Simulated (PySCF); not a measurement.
Structure elucidation problem

The spectra below were simulated for a compound C$_{3}$H$_{9}$FO$_{2}$Si$_{2}$.

1H NMR (600 MHz, computed): δ 6.54 (m, 1H), 5.88 (m, 1H), 5.05 (s, 2H), 3.98 (m, 3H), 3.86 (m, 2H).

13C{1H} NMR (computed): δ 142.6, 132.9, 49.1.

A single conformation, one averaged value for each set of equivalent atoms, non-relativistic, no solvent model. Shielding tensors at PBE0/pcSseg-1 (GIAO); coordinates at the GFN2-xTB level; PySCF 2.14.0 with density-fitted response routines.

Referencing at the same level of theory: 1H and 13C vs TMS.

Which candidate is it?
A. F/C=C\O[SiH2]CO[SiH3]
B. COC(=O)[Si@H](F)[SiH2]C
C. F/C=C\O[SiH2]OC[SiH3]

## Answers

C. 

Rings plus π bonds: 1 (no ring in the answer). 3 carbon signals for 3 carbons: no two carbons are equivalent. Carbon types of the structure: 2 × CH, 1 × CH2, leaving 5 H on heteroatoms. δC 142.6: β carbon of an enol-ether or enamine type C=C. δC 132.9: alkene carbon bearing oxygen; the olefinic region. δH 6.54: hydrogen on a β carbon of an enol-ether or enamine type C=C; attached to an sp2 carbon and in the plane of the double bond. δH 5.88: hydrogen on an alkene carbon bearing oxygen; a vinylic proton, deshielded by the sp2 carbon and the C=C anisotropy. δH 3.86: hydrogen on an sp3 CH2 bonded to O and Si; its carbon carries O, an electronegative neighbour.

The others: F/C=C\O[SiH2]CO[SiH3] has carbons computed at 144.4, 134.3, 56.9; COC(=O)[Si@H](F)[SiH2]C has carbons computed at 190.4, 50.4, -11.6, with a different DEPT pattern.

Splittings by 19F in the carbon and heteronuclear signals aren't shown, as no couplings were computed. Shifts are as computed. Against solution values, carbons near 30 ppm lie about +3 ppm off and those near 130 ppm about +5 ppm. Of 1211 compounds with measured shifts, 218 miss one by over three times the rms of a fit or turn the order of signals round; such compounds aren't used in these exercises. Multiplicities follow the n + 1 count of equivalent neighbours, as no J values were calculated; m marks all less simple cases, F and P coupling included.

Run times: 3 timed runs behind this (PBE0/pcSseg-1 NMR shielding; inputs of 17 atoms) took 25 to 72 s of wall time each, on one thread of AMD EPYC 9R45 or Arm Neoverse N1. The hosts were shared, so the times are rough.
